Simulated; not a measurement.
Program: an electronic-structure code.

input.yaml

```yaml
crystal:
  periodic: [false, false, false]
  atoms:
    - { symbol: O, position_ang: [-1.44043, -0.315426, -0.289383] }
    - { symbol: Al, position_ang: [-0.111725, -1.239346, 0.079379] }
    - { symbol: Te, position_ang: [2.186825, -0.099728, 0.485929] }
    - { symbol: H, position_ang: [-2.155517, 0.256451, -0.511618] }
    - { symbol: H, position_ang: [1.520857, 1.39804, 0.235693] }
magnetization:
  spin_polarized: true
  initial_magnetization: 1
basis:
  gaussian: { orbitals: def2-SVP }
hamiltonian:
  xc: { name: BHLYP }
neb:
  order_check: false
  images: 5
  f_tol: 0.2
  max_iterations: 8
  final_atoms:
    - { symbol: O, position_ang: [-1.42839387, 1.14343954, -0.36173785] }
    - { symbol: Al, position_ang: [-0.66618897, -0.3949348, -0.12578306] }
    - { symbol: Te, position_ang: [1.79911238, -0.35412562, 0.39621851] }
    - { symbol: H, position_ang: [-1.52574576, -1.69427175, -0.24593038] }
    - { symbol: H, position_ang: [1.82122622, 1.29988363, 0.33723278] }
  initial_path:
    images:
      - { positions_ang: [[-1.44043, -0.315426, -0.289383], [-0.111725, -1.239346, 0.079379], [2.186825, -0.099728, 0.485929], [-2.155517, 0.256451, -0.511618], [1.520857, 1.39804, 0.235693]] }
      - { positions_ang: [[-1.38871316, -0.04685189, -0.46660051], [-0.21349433, -1.0110292, 0.09321015], [2.1706906, -0.16935097, 0.49314243], [-2.16665128, -0.13281949, -0.37181197], [1.59817818, 1.36004255, 0.25205989]] }
      - { positions_ang: [[-1.33699632, 0.22172222, -0.64381802], [-0.31526366, -0.78271239, 0.10704131], [2.1545562, -0.23897394, 0.50035586], [-2.17778557, -0.52208999, -0.23200593], [1.67549935, 1.32204511, 0.26842679]] }
      - { positions_ang: [[-1.28527948, 0.49029632, -0.82103553], [-0.41703299, -0.55439559, 0.12087246], [2.1384218, -0.30859692, 0.50756929], [-2.18891985, -0.91136048, -0.0921999], [1.75282053, 1.28404766, 0.28479368]] }
      - { positions_ang: [[-1.33298428, 0.70801073, -0.6679363], [-0.50008498, -0.50124199, 0.03865395], [2.02531866, -0.32377315, 0.47045236], [-1.96786182, -1.1723309, -0.14344339], [1.77562243, 1.28932631, 0.30227338]] }
      - { positions_ang: [[-1.38068907, 0.92572513, -0.51483707], [-0.58313698, -0.44808839, -0.04356455], [1.91221552, -0.33894938, 0.43333543], [-1.74680379, -1.43330133, -0.19468688], [1.79842432, 1.29460497, 0.31975308]] }
      - { positions_ang: [[-1.42839387, 1.14343954, -0.36173785], [-0.66618897, -0.3949348, -0.12578306], [1.79911238, -0.35412562, 0.39621851], [-1.52574576, -1.69427175, -0.24593038], [1.82122622, 1.29988363, 0.33723278]] }
  n_images: 5
```

Launched with:

```bash
$ dft run input.yaml --threads 2 --pin off --max-ram 3072MiB --backend cpu --events-out ev --progress --plain --runs-dir out
```

Problem. Does this input run?

Solution. The input was rejected before any iteration.

```
Error: YAML parse error: error: line 36 column 3: unknown field `n_images`, expected one of images, spring, climbing, order_check, relax_end_points, f_tol, exx_force_gate, max_iterations, max_displacement, density_extrapolation, optimiser, initial_path, freeze_fraction, magnetization_jump, magnetization_bend, levels_near_fermi, parallel_images, constraints, final_atoms
  --> <input>:36:3
   |
34 |       - { positions_ang: [[-1.38068907, 0.92572513, -0.51483707], […
35 |       - { positions_ang: [[-1.42839387, 1.14343954, -0.36173785], […
36 |   n_images: 5
   |   ^ unknown field `n_images`, expected one of images, spring, climbing, order_check, relax_end_points, f_tol, exx_force_gate, max_iterations, max_displacement, density_extrapolation, optimiser, initial_path, freeze_fraction, magnetization_jump, magnetization_bend, levels_near_fermi, parallel_images, constraints, final_atoms
```

Time and hardware: the BHLYP/def2-SVP path search behind this (5 atoms in its input) lasted 0.02 s of wall time on 2 threads of Intel Xeon Platinum 8375C (Ice Lake). The host was shared, so the time is rough. The program was a development build.
